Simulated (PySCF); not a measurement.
## Substituent chemical shifts

Parent skeleton `[SiH3:1][O:2][SiH3:3]`; one hydrogen on atom 1 is replaced by X. Hydrogens on one atom are averaged.

Computed data (PySCF 2.14): shielding tensors at PBE0/pcSseg-1 (GIAO), structure optimised with GFN2-xTB. No solvent model, non-relativistic Hamiltonian, equivalent nuclei averaged, single conformer.

Scale: ²⁹Si, ¹H against TMS; H2O for ¹⁷O (reference shieldings calculated alike).

Parent (X = H): Si1 -43.4, O2 -12.8, Si3 -43.4, H(Si1) 5.13, H(Si3) 5.13 ppm. Effects are Δδ = δ(X) − δ(H), positive for deshielding.

Known members:
```tsv
X	Si1	O2	Si3	H(Si1)	H(Si3)
C(S)CH3	-12.7	+28.0	+1.7	-0.29	+0.20
COCF3	-8.0	+6.7	+9.0	+0.27	+0.16
iPr	+25.7	+18.3	-1.0	-0.23	+0.05
NHCOCH3	+4.1	+29.9	+1.2	+0.18	+0.03
COOCH3	-10.1	+12.8	+6.6	-0.13	+0.07
```

Four more derivatives gave (Δδ, ppm):
| compound | Si1 | O2 | Si3 | H(Si1) | H(Si3) |
| --- | --- | --- | --- | --- | --- |
| 1 | +4.0 | +44.2 | -1.9 | -0.10 | +0.08 |
| 2 | +19.9 | +17.6 | -0.9 | -0.07 | -0.01 |
| 3 | -3.4 | +4.6 | +0.4 | +0.49 | +0.14 |
| 4 | -11.3 | +14.0 | +5.3 | +0.00 | +0.15 |

Their substituents are CH=NMe, COOH, NHSiH3, cBu. Which is which?

## Answers

1: X = NHSiH3 ([SiH3]N[SiH2]O[SiH3]); 2: X = cBu ([SiH3]O[SiH2]C1CCC1); 3: X = CH=NMe (C/N=C\[SiH2]O[SiH3]); 4: X = COOH (O=C(O)[SiH2]O[SiH3]).

Unscaled 17O shifts of doubly bonded oxygen tend to come out too high, by tens of ppm or more. Experimental scales use liquid or dissolved standards, which lie at an offset from isolated H2O (liquid H2O: subtract about 36 ppm).

Cost: 10 timed runs behind this (PBE0/pcSseg-1 NMR shielding; inputs of 9 to 19 atoms) took 5.6 to 55 s of wall time each (median 32 s), on one thread of Arm Neoverse N1 or Arm Neoverse V1 (where recorded). Some hosts were shared, so the times are rough.
